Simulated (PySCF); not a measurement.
In(H)(F)2(AsH3) (AsF2H4In), SMILES [AsH3].[F][InH][F] (of its parts, which are bonded in the computed structure), neutral, multiplicity 1.

Geometry: B3LYP-D3(BJ)/def2-SVP. The structure was generated by enumeration; whether it is a known compound was not checked. The def2 effective core potentials stand for the cores of In; spin–orbit coupling is left out.

Two levels are set side by side: TDDFT-PBE/def2-SVPD (PySCF) and TDDFT-CAM-B3LYP/def2-SVPD (PySCF). Vertical, same geometry. The lowest singlet is HOMO→LUMO 85 % with PBE and HOMO→LUMO 76 %, HOMO→LUMO+1 14 % with the other functional; states are paired by order. Differences are taken from unrounded values.

| quantity | TDDFT-CAM-B3LYP |
|---|---|
| lowest singlet excitation (eV) | 6.79 |
| lowest triplet excitation (TDA) (eV) | 5.76 |
| first bright state (f over 0.05) (eV) | 6.79 |
| its oscillator strength | 0.27 |

Question: What does TDDFT-PBE give, and how far is it from TDDFT-CAM-B3LYP? (The exact figures need the calculation; the answer reports its results.)

Answer: 
```json
[
 {"quantity": "lowest singlet excitation (eV)", "TDDFT-PBE": "5.57", "TDDFT-PBE minus TDDFT-CAM-B3LYP": "-1.21"},
 {"quantity": "lowest triplet excitation (TDA) (eV)", "TDDFT-PBE": "4.97", "TDDFT-PBE minus TDDFT-CAM-B3LYP": "-0.79"},
 {"quantity": "first bright state (f over 0.05) (eV)", "TDDFT-PBE": "5.57", "TDDFT-PBE minus TDDFT-CAM-B3LYP": "-1.21"},
 {"quantity": "its oscillator strength", "TDDFT-PBE": "0.12", "TDDFT-PBE minus TDDFT-CAM-B3LYP": "-0.15"}
]
```

Functionals without exact exchange tend to place singlet excitations lower, as here. Differences between two approximate levels are no errors against the true value.

Rough cost on one machine, each run with all the roots and properties that it gave: TDDFT-CAM-B3LYP against TDDFT-PBE about 7 times.
